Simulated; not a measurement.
Consider the ligand exchange at a Zn–C bond: `CO[CH2][ZnH]` + NH₃ → `[NH2][ZnH]` + `COC`.

Calculated with an electronic-structure code (gas phase, PBE0-D4/def2-TZVP geometries, no zero-point term in ΔE). CBS: MP2 limit from def2 TZ/QZ plus the TZ coupled-cluster correction, frozen cores. This one scheme is used for every species. DFT in def2-TZVPP. B3LYP here is the variant with VWN-RPA as its local correlation; programs differ in this. Scalar relativity is left out up to krypton. One conformer a species, not always the lowest.

**Question.** Is it downhill or uphill in electronic energy at CCSD(T)/CBS, and by how much? (Estimate.)

**Answer.** The program gave: Downhill: ΔE = -52.4 kJ/mol.

**Question.** What do these levels give: revPBE-D4, B97M-V, PBE-QIDH, BLYP, PBE0, B3LYP, r2SCANh, HF/def2-SVP, HF/def2-TZVPP, CCSD/def2-TZVPP, HF/def2-QZVPP, SCS-MP2/def2-QZVPP? (Best estimate.)

**Answer.** The program gave: revPBE-D4 -44.7, B97M-V -50.8, PBE-QIDH -53.3, BLYP -52.4, PBE0 -50.2, B3LYP -53.5, r2SCANh -53.9, HF/def2-SVP -53.5, HF/def2-TZVPP -61.4, CCSD/def2-TZVPP -53.1, HF/def2-QZVPP -62.8, SCS-MP2/def2-QZVPP -56.4 kJ/mol.

Largest T1 diagnostic among the species: 0.016.

At CCSD(T), def2-SVP lies +8.5 kJ/mol from the extrapolated value and def2-TZVPP +0.7 kJ/mol. In def2-TZVPP, CCSD(T) changes the Hartree–Fock value by +9.6 kJ/mol (the triples alone add +1.4 kJ/mol) and MP2 changes it by +7.2 kJ/mol. From BLYP to BHLYP (50 % exact exchange), in def2-TZVPP and without D4, ΔE moves by −4.1 kJ/mol.

Wall-clock times of runs on species here (4 to 10 atoms): CCSD(T)/def2-SVP single point (2 runs), 0.51 to 0.8 s each; PBE-D4/def2-TZVPP single point (4 runs), 1.1 to 1.9 s each; PBE0-D4/def2-TZVP relaxation (4 runs), 2.4 to 25 s each; PBE0-D4/def2-TZVP vibrational analysis (4 runs), 7.5 to 98 s each. They ran on 2 to 4 threads of various AMD EPYC and Arm Neoverse processors (where recorded). Some hosts were shared, so the times are rough. The program was a development build.
